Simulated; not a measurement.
`CB(Cl)Cl` and `C=CB(C)Cl` differ in one atom or group.

PBE0-D4/def2-TZVP geometries, multiplicity 1. Each molecule was computed in one conformer, which needn't be the lowest.

| property | `CB(Cl)Cl` |
| --- | --- |
| size of the dipole moment (PBE/def2-TZVPP) / D | 1.35 |
| HOMO energy (PBE0/def2-TZVPP) / eV | -8.94 |
| HOMO–LUMO gap (PBE/def2-TZVPP) / eV | 5.34 |
| HOMO–LUMO gap (B3LYP/def2-TZVPP) / eV | 7.26 |
| LUMO energy (PBE0/def2-TZVPP) / eV | -1.21 |
| LUMO energy (PBE/def2-TZVPP) / eV | -2.17 |

Give the same properties after the change, and the shifts. (Estimate.)

The program gave:
```tsv
property	`C=CB(C)Cl`	shift
size of the dipole moment (PBE/def2-TZVPP) / D	1.46	0.11
HOMO energy (PBE0/def2-TZVPP) / eV	-8.23	0.71
HOMO–LUMO gap (PBE/def2-TZVPP) / eV	4.23	-1.11
HOMO–LUMO gap (B3LYP/def2-TZVPP) / eV	5.97	-1.29
LUMO energy (PBE0/def2-TZVPP) / eV	-1.82	-0.61
LUMO energy (PBE/def2-TZVPP) / eV	-2.76	-0.59
```

With PBE0 the HOMO rises by 0.71 eV and the LUMO falls by 0.61 eV, so the gap narrows by about 1.32 eV. PBE moves the HOMO by 0.52 eV and ωB97M-V by 0.76 eV. The zero-point energy changes by 109.0 kJ/mol with +12 modes. Dipoles are sizes alone; their direction can turn.

B3LYP here is the variant with VWN-RPA as its local correlation; programs differ in this.

Positive LUMOs are unbound, so they and the gaps depend on the basis.

Wall-clock times of runs on species here (7 to 11 atoms): PBE0-D4/def2-TZVPP single point (2 runs), 1.6 to 2.3 s each; B97M-V/def2-TZVPP single point (2 runs), 5.5 to 8 s each; PBE0-D4/def2-TZVP relaxation (2 runs), 51 to 82 s each; PBE0-D4/def2-TZVP vibrational analysis (2 runs), 52 s to 2 min each. They ran on 4 threads of Arm Neoverse V1 or Arm Neoverse V2. The hosts were shared with other jobs. The program was a development build.
